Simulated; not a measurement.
Coupled-cluster diagnostics for trans-Ni(CN)2(CNMe)2 (C₆H₆N₄Ni).

Geometry of the singlet (PBE-D4/def2-SVP):

```xyz
17

Ni    0.0046   -0.0027   -0.0003
C    -0.8916    1.2759   -1.0207
N    -1.4548    2.0854   -1.6662
C    -0.8014   -1.3180   -0.9413
N    -1.3264   -2.1737   -1.5528
C    -1.9543   -3.1961   -2.2901
H    -2.8575   -3.5488   -1.7518
H    -1.2620   -4.0522   -2.4206
H    -2.2580   -2.8171   -3.2867
C     0.9031   -1.2809    1.0184
N     1.4755   -2.0891    1.6575
C     0.8059    1.3138    0.9426
N     1.3262    2.1707    1.5564
C     1.9453    3.2000    2.2916
H     2.9238    3.4532    1.8351
H     2.1149    2.8732    3.3373
H     1.3068    4.1064    2.2915
```

Correlated methods freeze 15 core orbitals; core or outer-core shells of Ni are correlated, in sets that lack core-valence functions.

Question: Estimate the CCSD(T) correlation energy, the shares of MP2 and (T), T1 and the reference's ⟨S²⟩ for: charge 0, singlet, own geometry in def2-TZVP; and the rough time on 2 threads of AMD EPYC 7R13 on a shared host and a share (18 GiB) of an NVIDIA H100 80GB HBM3.

Answer: 
```csv
state,basis,correlation (eV),MP2 share (%),(T) share (%),T1,⟨S²⟩ (pure),wall time,remarks
"charge 0, singlet, own geometry",def2-TZVP,-67.461,96.6,5.0,0.035,0.00 (0.00),37 s,restricted SCF unstable
```
Customary marks for T1 are 0.02 (closed shells), 0.045 (open shells) and about 0.05 (3d metals). T1 exceeds 0.02 in 1 of 1 rows and 0.045 in 0; the higher it lies, the less the single-reference result can be trusted.
